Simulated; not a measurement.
C₂H₁₁GaOSi, SMILES `[CH3][GaH-]([CH3])[OH+][SiH3]`, relaxed with RKS PBE-D4/def2-SVP from a rough embedded geometry. The force threshold is 0.03 eV/Å; the program also tests the step.

Charge 0, multiplicity 1.

Start:

```xyz
16

C     1.647    0.782   -0.744
Ga    0.320   -0.220    0.360
C     0.646    0.242    2.261
O    -1.403    0.205    0.003
Si   -1.737   -0.514   -1.559
H     2.509    1.014   -0.192
H     1.132    1.762   -1.042
H     1.831    0.217   -1.640
H     0.537   -1.840    0.133
H    -0.068   -0.367    2.910
H     1.685   -0.087    2.533
H     0.510    1.280    2.452
H    -1.998   -0.212    0.564
H    -1.630   -1.993   -1.467
H    -3.112   -0.220   -1.971
H    -0.868   -0.048   -2.603
```

```tsv
step	energy (eV)	largest force (eV/Å)	largest move (Å)
1	-64525.4535	5.230	0.000
2	-64526.5965	2.097	0.196
3	-64526.9151	1.564	0.155
4	-64526.9616	0.871	0.200
5	-64527.0406	0.218	0.103
6	-64527.0502	0.122	0.093
7	-64527.0572	0.095	0.140
8	-64527.0604	0.098	0.072
9	-64527.0632	0.202	0.149
10	-64527.0662	0.142	0.046
11	-64527.0694	0.094	0.070
13 (rejected)	-64527.0649	0.190	0.082
15	-64527.0746	0.052	0.098
17	-64527.0767	0.048	0.062
19	-64527.0796	0.095	0.110
21	-64527.0817	0.045	0.042
23 (rejected)	-64527.0812	0.221	0.153
25	-64527.0836	0.064	0.054
27	-64527.0841	0.058	0.072
29	-64527.0844	0.038	0.010
30	-64527.0844	0.015	0.004
```

End:

```xyz
16

C     1.964    1.141   -0.675
Ga    0.846   -0.220    0.250
C     0.397   -0.012    2.186
O    -1.170    0.321   -0.502
Si   -1.988   -0.923   -1.373
H     3.041    0.930   -0.505
H     1.761    2.164   -0.299
H     1.794    1.129   -1.771
H     0.723   -1.685   -0.395
H    -0.434   -0.675    2.504
H     1.277   -0.276    2.810
H     0.132    1.037    2.440
H    -1.685    0.768    0.196
H    -2.159   -2.156   -0.537
H    -3.338   -0.370   -1.738
H    -1.162   -1.173   -2.591
```

Hardware: 4 threads of an Arm Neoverse N1 on a shared host. Wall time 110 s, peak host memory 0.22 GiB.
